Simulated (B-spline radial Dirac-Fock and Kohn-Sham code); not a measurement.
**Cf⁵³⁺: eigenvalues, ΔSCF and the reference**

System: the Cf⁵³⁺ ion in the configuration [Kr] 4d9.

The density-functional columns are spherical, spin-unpolarised Dirac-Kohn-Sham results without Breit or QED terms: −ε is minus the orbital energy of the initial state and ΔSCF the difference of two total energies. The reference in the last column comes from Dirac-Fock energy differences between relaxed states, corrected for Breit and QED terms. All numbers are from a radial finite-basis atomic code, in eV; a selection of levels is shown. The Kohn-Sham columns are given as differences from the reference. For the 1s level of heavy atoms much of the gap between ΔSCF and the reference is the Breit and QED part, -923.3 eV here; for other levels the error of the functional can be larger.

```tsv
level	LDA −ε − DF	LDA ΔSCF − DF	Dirac-Fock
K (1s)	+35.3	+927.6	137681.9
L1 (2s)	-216.6	-15.9	28763.2
L2 (2p1/2)	-130.1	+125.3	27851.8
L3 (2p3/2)	-188.7	+8.9	22649.2
M1 (3s)	-143.6	-63.5	9453.7
M2 (3p1/2)	-114.5	-29.0	9046.4
M3 (3p3/2)	-114.9	-40.2	7791.9
M4 (3d3/2)	-87.7	-1.1	7173.5
N1 (4s)	-72.8	-30.9	4217.3
N2 (4p1/2)	-56.3	-13.6	4029.1
N3 (4p3/2)	-58.1	-19.3	3628.8
N4,5 (4d)	-36.7	+3.1	3295.5
```

Values without a named source are computed, but for edge energies of neutral atoms, which are taken from tables.
